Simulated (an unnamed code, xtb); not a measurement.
**Isomers of C2HOSe in order of energy**

5 gas-phase structures of C2HOSe, found in a search over its isomers (lower ones may exist). Each was relaxed with GFN2-xTB; where two conformers were screened, the lower at r2SCAN-D4/def2-SVP is listed:

A. `OC#C[Se]`, a doublet
B. `O=C=C[Se]`, a doublet
C. `C#CO[Se]`, a doublet
D. `O=C[C]=[Se]`, a doublet
E. `O=C=[C][SeH]`, a doublet

**Question.** Which do you expect lowest at r2SCAN-D4/def2-SVP, and how would the others follow?

**Answer.** Calculated order at r2SCAN-D4/def2-SVP: B (0.0), E (23.5), D (29.6), A (35.9), C (63.7) kcal/mol.

Energies above the lowest of each column, in kcal/mol; the last columns are at BLYP-D3(BJ)/def2-SVP geometries and were run for some of them only (a dash: not run or not comparable):

```json
{"structure": "B", "GFN2-xTB": "0.0", "HF/STO-3G": "0.0", "r2SCAN-D4/def2-SVP": "0.0", "BLYP-D3(BJ)/def2-SVP": "0.0", "CCSD(T)/def2-SVP + ΔMP2/def2-TZVPP": "0.0"}
{"structure": "E", "GFN2-xTB": "22.5", "HF/STO-3G": "27.1", "r2SCAN-D4/def2-SVP": "23.5", "BLYP-D3(BJ)/def2-SVP": "23.6", "CCSD(T)/def2-SVP + ΔMP2/def2-TZVPP": "25.7"}
{"structure": "D", "GFN2-xTB": "28.4", "HF/STO-3G": "16.3", "r2SCAN-D4/def2-SVP": "29.6", "BLYP-D3(BJ)/def2-SVP": "–", "CCSD(T)/def2-SVP + ΔMP2/def2-TZVPP": "–"}
{"structure": "A", "GFN2-xTB": "20.8", "HF/STO-3G": "16.7", "r2SCAN-D4/def2-SVP": "35.9", "BLYP-D3(BJ)/def2-SVP": "–", "CCSD(T)/def2-SVP + ΔMP2/def2-TZVPP": "–"}
{"structure": "C", "GFN2-xTB": "25.5", "HF/STO-3G": "42.8", "r2SCAN-D4/def2-SVP": "63.7", "BLYP-D3(BJ)/def2-SVP": "–", "CCSD(T)/def2-SVP + ΔMP2/def2-TZVPP": "–"}
```

Every level run on B puts it lowest or level with the lowest. Flexible structures stand in one conformer each, not always the lowest. Frequencies (BLYP-D3(BJ)/def2-SVP) were run for B, E alone. Open shells are spin-unrestricted, some with notable spin contamination. ΔMP2 is the change of the MP2 energy from the smaller to the larger basis.

Over these structures GFN2-xTB departs from r2SCAN-D4/def2-SVP by 12.4 kcal/mol on average once a common shift is removed. The r2SCAN-D4/def2-SVP energy: about 4.5 s on a shared host (unnamed code).

Hardware used for the timed runs behind this: one thread of Arm Neoverse V1. The machines were shared, and the unnamed code was a development build.
